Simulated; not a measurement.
Reaction (formal loss of a carbene): `BCB(C)Cl` → `BB(C)Cl` + `[CH2]` (triplet)

Isolated molecules relaxed with PBE0-D4/def2-TZVP; ΔE leaves out vibrations. CBS: MP2 limit from def2 TZ/QZ plus the TZ coupled-cluster correction, frozen cores. This one scheme is used for every species. DFT in def2-TZVPP. B3LYP here is the variant with VWN-RPA as its local correlation; programs differ in this. Triplets are unrestricted, without spin–orbit coupling. Each species was taken in one conformer, which may not be the lowest.

```json
{"level": "r2SCAN-D4", "ΔE (kJ/mol)": "495.4", "difference from CCSD(T)/CBS": "-22.1"}
{"level": "B3LYP-D4", "ΔE (kJ/mol)": "506.4", "difference from CCSD(T)/CBS": "-11.1"}
{"level": "ωB97M-V", "ΔE (kJ/mol)": "523.7", "difference from CCSD(T)/CBS": "6.2"}
{"level": "B2PLYP", "ΔE (kJ/mol)": "506.3", "difference from CCSD(T)/CBS": "-11.2"}
{"level": "B3LYP", "ΔE (kJ/mol)": "494.4", "difference from CCSD(T)/CBS": "-23.1"}
{"level": "SCS-MP2/def2-TZVPP", "ΔE (kJ/mol)": "521.6", "difference from CCSD(T)/CBS": "4.1"}
{"level": "CCSD/def2-TZVPP", "ΔE (kJ/mol)": "494.2", "difference from CCSD(T)/CBS": "-23.3"}
{"level": "CCSD(T)/def2-TZVPP", "ΔE (kJ/mol)": "506.8", "difference from CCSD(T)/CBS": "-10.7"}
{"level": "MP2/def2-QZVPP", "ΔE (kJ/mol)": "532.7", "difference from CCSD(T)/CBS": "15.2"}
{"level": "MP2/CBS(def2)", "ΔE (kJ/mol)": "537.2", "difference from CCSD(T)/CBS": "19.7"}
{"level": "CCSD(T)/CBS", "ΔE (kJ/mol)": "517.5", "difference from CCSD(T)/CBS": "0"}
```

Largest T1 diagnostic among the species: 0.011.

From PBE to PBE0 (25 % exact exchange), in def2-TZVPP and without D4, ΔE moves by −5.4 kJ/mol. In def2-TZVPP, CCSD(T) changes the Hartree–Fock value by +143.7 kJ/mol (the triples alone add +12.6 kJ/mol) and MP2 changes it by +163.3 kJ/mol. The D4 term adds +12.0 kJ/mol with B3LYP and +6.5 kJ/mol with PBE0; it sums over pairs of atoms, weighted by their polarisabilities, and B3LYP, whose exchange is more repulsive, gets the larger term.

CCSD(T)/CBS has its own doubt, a few kJ/mol and more with outer-core shells, so smaller differences from it don't rank the levels.

Wall times of runs on species here (3 to 12 atoms): PBE0-D4/def2-TZVPP single point (3 runs), 0.5 to 3.3 s each on 2 to 4 threads; r2SCAN-D4/def2-TZVPP single point (3 runs), 0.91 to 5.5 s each on 2 to 4 threads; B97M-V/def2-TZVPP single point (2 runs), 1.1 to 10 s each on 2 threads; wB97M-V/def2-TZVPP single point (3 runs), 1.6 to 13 s each on 2 to 4 threads; PBE0-D4/def2-TZVP relaxation (3 runs), 2.4 to 60 s each on 2 to 4 threads; CCSD(T)/def2-TZVPP single point (3 runs), 1 s to 2.7 min each on 2 to 4 threads. They ran on AMD EPYC 7R13 or Arm Neoverse V1. The hosts were shared, and the program was a development build.
